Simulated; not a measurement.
Consider the substitution at a C–C bond: `O=C(CC(=O)C(F)(F)F)c1ccccc1` + `NN` → `NNc1ccccc1` + `O=CCC(=O)C(F)(F)F`.

Program: an electronic-structure code. Geometries: PBE0-D4/def2-TZVP. ΔE: electronic, gas phase. CCSD(T)/CBS is the MP2 limit (def2-TZVPP, def2-QZVPP) plus CCSD(T) − MP2 in def2-TZVPP, frozen cores. This one scheme is used for every species. Functionals use def2-TZVPP. One conformer a species, not always the lowest.

```
      level  ΔE (kJ/mol)
LDA (SPW92)         17.0
     B97M-V         33.2
```

What does CCSD(T)/CBS give? (Estimate.)

Computed: +38.3 kJ/mol. The listed levels differ from it by -21.3, -5.1 kJ/mol.

Largest T1 diagnostic among the species: 0.014.

In def2-TZVPP, CCSD(T) changes the Hartree–Fock value by +6.3 kJ/mol (the triples alone add +1.8 kJ/mol) and MP2 changes it by +8.0 kJ/mol. From PBE to PBE0 (25 % exact exchange), in def2-TZVPP and without D4, ΔE moves by +4.0 kJ/mol. Leaving LDA and LC-ωPBE aside and taking each functional with its dispersion term where it has one, the values, not all of them listed here, spread over 9.2 kJ/mol, from PBE-D4 to B97M-V. LDA lies −3.7 kJ/mol from PBE without D4.

CCSD(T)/CBS has its own doubt, a few kJ/mol and more with outer-core shells, so smaller differences from it don't rank the levels.

Wall-clock times of runs on species here (6 to 22 atoms): PBE-D4/def2-TZVPP single point (4 runs), 1.5 to 12 s each on 2 to 11 threads, plus one NVIDIA H100 GPU for 2 of the runs; CCSD(T)/def2-QZVPP single point, 3.7 min on 2 threads. They ran on AMD EPYC 7R13 or Arm Neoverse V1 (where recorded). Some hosts and some GPUs were shared, and the program was a development build.
